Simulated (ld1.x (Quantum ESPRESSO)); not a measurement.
**Transferability test, TM potential for Ra**

| Property | Result |
| --- | --- |
| Element | radium (Ra) |
| Generator | ld1.x (Quantum ESPRESSO) 7.5 |
| Type | norm-conserving Troullier–Martins (Kleinman–Bylander form) |
| Functional | BLYP |
| Relativity | scalar-relativistic |
| Frozen core | [Xe] 4f14 5d10 6s2 |
| Valence charge | 8 |
| Reference configuration | 6p6 6d0 7s0 7p0 (charge +2) |
| Partial waves | 6p (bound): rc 2.80 bohr; 6d (bound, empty): rc 3.55 bohr; 7s (bound, empty): rc 3.65 bohr |
| Local potential | the s channel |
| Core correction | a·sin(br)/r model core, default radius (core density twice the valence density) |

Energies are relative to the spin-unpolarised reference configuration 6p6 6d0 7s0 7p0; without spin polarisation the order of configurations can differ from experiment.

```csv
valence configuration,charge,ΔE all-electron (eV),error AE − PS (meV)
6p6 6d0 7s2 7p0,0,-15.582,+21
6p6 6d0 7s1 7p0,+1,-10.216,+6.4
6p6 6d0 7s1.5 7p0,+0.5,-13.471,+13
6p6 6d0.5 7s1.5 7p0,0,-14.584,+12
6p6 6d0 7s0 7p2,0,-10.588,-471
```

(1) What are ΔE and the potential's error for 6p6 6d1 7s1 7p0?

(2) What are ΔE and the potential's error for 6p6 6d0 7s1 7p1?

Answers

(1) ΔE = -13.577 eV all-electron; the error (AE − PS) is -2.4 meV.

(2) ΔE = -13.200 eV all-electron; the error (AE − PS) is -176 meV.

Time and hardware: the calculation behind this took 2.6 s of wall time on one thread (processor not recorded).
